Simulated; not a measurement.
Results of a calculation; reference values are marked as such.
Ionisation ladder of berkelium, from Bk10+ to Bk19+. Each ion is in the ground configuration listed by NIST, and IE = E(next ion) - E(this ion). Level of theory: scalar-relativistic Kohn-Sham, BLYP, spin-unpolarised, spherical densities, finite nucleus; Fermi nuclear charge, rms radius 5.82 fm (estimated from 0.836 A^(1/3) + 0.57 fm) (a radial shooting solver on a logarithmic mesh with Libxc functionals).

species       configuration  IE, Delta-SCF (eV)  -e(HOMO) (eV)  HOMO  IE, NIST (eV)    kind  error (eV)
Bk10+          [Hg] 5f5 6p2              160.43         149.70    5f            171  theory       -10.6
Bk11+          [Hg] 5f4 6p2              182.38         171.26    5f            195  theory       -12.6
Bk12+          [Hg] 5f3 6p2              205.10         191.62    6p            218  theory       -12.9
Bk13+          [Hg] 5f2 6p2              219.07         210.67    6p            240  theory       -20.9
Bk14+          [Hg] 5f2 6p1              236.34         227.82    6p            259  theory       -22.7
Bk15+              [Hg] 5f2              268.34         256.04    5f            279  theory       -10.7
Bk16+              [Hg] 5f1              293.41         280.79    5f            303  theory        -9.6
Bk17+                  [Hg]              345.39         335.37    6s            339  theory        +6.4
Bk18+    [Xe] 4f14 5d10 6s1              366.03         355.85    6s            361  theory        +5.0
Bk19+        [Xe] 4f14 5d10              503.93         489.14    5d            497  theory        +6.9

Reference values: NIST Atomic Spectra Database (exp. = measured, semi-emp. = semi-empirical, theory = theoretical value adopted there). The ionisation energy per charge of the ion left behind rises most, in proportion, at Bk19+ ([Xe] 4f14 5d10), from 19.265 to 25.196 eV. Spin polarisation and multiplet splitting are left out, so open shells lie too high by an amount that depends on their filling. Spin-orbit splitting is averaged out at the scalar-relativistic level.

Beside tabulated values, note that spin-unpolarised runs miss the spin-polarisation part of the exchange energy of open shells, and scalar-relativistic runs lack spin-orbit coupling.

Time and hardware: 11 timed runs behind this took 0.11 to 2.5 s of wall time each (median 0.13 s), on one thread (processor not recorded).
